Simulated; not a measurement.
CH5BrOSi (`C[SiH](O)Br`). The species carries charge 0 and has multiplicity 1.

| atom | x (Å) | y (Å) | z (Å) |
| --- | --- | --- | --- |
| C1 | -0.775 | -0.495 | -0.773 |
| Si2 | 0.170 | 0.144 | 0.687 |
| O3 | 0.852 | 1.609 | 0.431 |
| Br4 | 1.760 | -1.351 | 1.169 |
| H5 | -1.238 | -1.455 | -0.536 |
| H6 | -1.561 | 0.213 | -1.048 |
| H7 | -0.118 | -0.639 | -1.634 |
| H8 | -0.673 | 0.303 | 1.890 |
| H9 | 1.583 | 1.671 | -0.187 |

Question: List the harmonic frequencies (cm⁻¹, unscaled) at PBE0-D4/def2-TZVP. (Best estimate.)

Answer: The calculation gave: 153, 165, 184, 255, 273, 409, 666, 725, 741, 808, 871, 895, 943, 1279, 1441, 1444, 2267, 3050, 3138, 3143, 3921.

Question: Is this a minimum?

Answer: Yes, all 21 modes are real.

Question: Give the ideal-gas thermochemistry at 298.15 K and 1 bar (rigid rotor, harmonic oscillator; point group C1, symmetry number 1).

Answer: Zero-point energy 160.1 kJ/mol; H(298) − E = 179.7 kJ/mol; entropy 339.5 J/(mol·K), of which translation 170.6, rotation 113.8, vibration 55.2; G(298) − E = 78.4 kJ/mol.

Question: And at 400, 500, 600, 800 and 1000 K?

Answer: 
```csv
T (K),H − E (kJ/mol),S (J/mol/K),G − E (kJ/mol)
400,190.5,370.8,42.2
500,202.7,397.8,3.8
600,215.9,421.9,-37.2
800,244.9,463.5,-125.9
1000,276.5,498.7,-222.2
```

Question: Rotational constants (cm⁻¹)?

Answer: 0.1972, 0.0675, 0.05455.

Wall times of runs on this molecule (9 atoms): PBE0-D4/def2-TZVP relaxation, 10 s; PBE0-D4/def2-TZVP vibrational analysis, 45 s. They ran on 4 threads of AMD EPYC 9R45. The hosts were shared, so the times are rough. The program was a development build.
